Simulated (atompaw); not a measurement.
Building the PAW (atompaw) potential for ruthenium (Ru) (PBE, scalar-relativistic).

* Element: Ru (Z = 44)
* Generator: atompaw 4.2.0.5
* Type: PAW
* Functional: PBE
* Relativity: scalar-relativistic
* Frozen core: [Ar] 3d10
* Valence charge: 16
* Reference configuration: 4s2 4p6 4d7 5s0.5 5p0 (charge +0.5)
* Partial waves: 4s (bound): rc 1.90 bohr; 5s (bound): rc 1.45 bohr; 4p (bound): rc 1.55 bohr; 5p (bound, empty): rc 1.75 bohr; 4d (bound): rc 2.25 bohr; 4d channel at 2.55 Ry: rc 2.25 bohr
* Local potential: troulliermartins scheme with l = 3 at -0.5 Ry, radius 1.55 bohr
* Core correction: smooth core density matched at 2.05 bohr
* Augmentation charge: besselshape compensation charge, radius 1.85 bohr; PAW radius 2.25 bohr; waves and projectors: custom polynom vanderbiltortho

Calculated quality:

```json
{
 "Cutoffs needed": "35 Ry and 60 Ry (the cutoffs (Ry, on a coarse ladder) from which the occupation-weighted sum of valence levels, in a spherical-Bessel basis at the reference potential, stays within 10 and 1 mRy of its value at 400 Ry)",
 "Ghost test": "ghost state, extra bound levels that the all-electron valence spectrum of the same l lacks: s at -140.2 eV; a true bound ghost makes a file unfit for plane-wave use (spherical-Bessel basis up to 400 Ry, 20 bohr box)",
 "Lowest eigenvalue of the overlap operator": "0.37 (s channel)",
 "Overlap eigenvalues printed by atompaw (projector basis)": "0.605, 0.946, 2.56, 506, 1.52e+03, 2.03e+03",
 "Share of each valence orbital outside the PAW sphere": "4s 0 %, 5s 80 %, 4p 1 %, 5p 94 %, 4d 19 %"
}
```

Generation and tests took about 3.4 s on one core of a shared server CPU.
